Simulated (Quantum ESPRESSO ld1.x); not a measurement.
Q: These are the eigenvalues of the occupied orbitals of an atom or ion with whole-number occupations (hartree). All-electron calculation, Dirac Kohn-Sham, PBE, spin-unpolarised, spherical densities, point nucleus. Program: ld1.x of Quantum ESPRESSO 7.5.

1s1/2: -3929.73
2s1/2: -725.907
2p1/2: -699.096
2p3/2: -579.607
3s1/2: -182.124
3p1/2: -169.990
3p3/2: -142.704
3d3/2: -123.325
3d5/2: -117.699
4s1/2: -46.3937
4p1/2: -40.9910
4p3/2: -34.0006
4d3/2: -25.3477
4d5/2: -24.0524
4f5/2: -12.7148
4f7/2: -12.3885
5s1/2: -11.1298
5p1/2: -9.09768
5p3/2: -7.52561
5d3/2: -4.56318
5d5/2: -4.33349
6s1/2: -2.88245
6p1/2: -2.28174
6p3/2: -1.98896
7s1/2: -1.11431

Which element is it, and in what charge state? The configuration may be excited. Open shells, if any, fill j = l - 1/2 first.

A: Z = 89, actinium, charge +4: Ac4+ in [Xe] 4f14 5d10 6s1 6p5 7s1. The list shows which subshells hold electrons but not how many an open one holds; the 1s level, -3929.7 hartree, gives Z - s = 88.7 by -(Z - s)^2/2, which with screening and relativity narrows Z to a few neighbours, and the depths of the outer levels then fix element, charge and occupations together.

The calculation behind this took 1.3 s of wall time on one thread (processor not recorded).
